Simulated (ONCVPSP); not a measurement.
## Scattering properties, ONCV potential for Pr (Z = 59)

```
Element                 : praseodymium
Generator               : ONCVPSP 4.0.1
Type                    : optimised norm-conserving Vanderbilt (ONCV)
Functional              : LDA (Perdew-Zunger)
Relativity              : scalar-relativistic
Frozen core             : [Kr] 4d10 4f2
Valence charge          : 11
Reference configuration : 5s2 5p6 (charge +3)
Partial waves           : 5s: rc 2.00 bohr, ncon 5, nbas 10, qcut 4.9 1/bohr, 2 projectors, debl 1.3 Ha; 5p: rc 2.55 bohr, ncon 5, nbas 8, qcut 6 1/bohr, 3 projectors, debl 3.7 Ha; d scattering state at 0.14 Ha: rc 2.10 bohr, ncon 4, nbas 8, qcut 4.4 1/bohr, 2 projectors, debl 0.6 Ha
Local potential         : polynomial inside 2.00 bohr (lpopt 5, dvloc0 0 Ha)
Core correction         : none
```

In the s channel the program set the typed energies aside and used -2.419, 0.250 Ha. In the p channel the program set the typed energies aside and used -1.734, 0.050, 3.750 Ha. In the d channel the program set the typed energies aside and used 0.050, 0.650 Ha.

The phase is arctan(r·R′/R) of the radial function R(r), unwrapped; energies in Ha, scanned from -4 to 5 Ha. A pole is an energy at which the radial function vanishes at the test radius. The pseudo phase is shifted by a multiple of π to meet the all-electron one at the reference energy, and phase errors are pseudo minus all-electron; the curves can meet again beyond the range given. Levels narrower than the energy grid can be missing from the lists of poles.

```csv
channel,radius (bohr),reference energy (Ha),"poles, all-electron","poles, pseudo",unbroken range about the reference energy with phases within 0.05 rad,phase error 1 Ha above the reference energy (rad)
s,2.03,-2.42,-1.79,"-1.79, 4.56",below 4.8,-0.000
p,2.58,-1.73,"-1.49, 2.38","-1.49, 2.38",the whole range,-0.000
d,2.13,0.05,0.58,0.58,below 2.8,-0.000
```

Phases in the p channel:

```tsv
E (Ha)	all-electron	pseudo
-3.98	1.362	1.362
-3.74	1.347	1.347
-3.50	1.329	1.329
-3.26	1.307	1.307
-3.02	1.275	1.275
-2.78	1.229	1.229
-2.54	1.150	1.150
-2.30	0.977	0.977
-2.06	0.321	0.321
-1.82	-1.116	-1.116
-1.58	-1.507	-1.507
-1.34	-1.653	-1.653
-1.10	-1.749	-1.749
-0.86	-1.842	-1.842
-0.62	-1.964	-1.964
-0.38	-2.167	-2.167
-0.14	-2.595	-2.595
0.10	-3.404	-3.404
0.34	-4.024	-4.024
0.58	-4.300	-4.300
0.82	-4.439	-4.439
1.06	-4.522	-4.522
1.30	-4.577	-4.577
1.54	-4.618	-4.618
1.78	-4.650	-4.650
2.02	-4.677	-4.677
2.26	-4.701	-4.701
2.50	-4.723	-4.723
2.74	-4.745	-4.745
2.98	-4.767	-4.767
3.22	-4.791	-4.791
3.46	-4.820	-4.820
3.70	-4.855	-4.855
3.94	-4.904	-4.904
4.18	-4.979	-4.979
4.42	-5.115	-5.115
4.66	-5.439	-5.439
4.90	-6.336	-6.337
```

Time and hardware: the ONCVPSP run behind this took 3.4 s of wall time on one thread (processor not recorded).
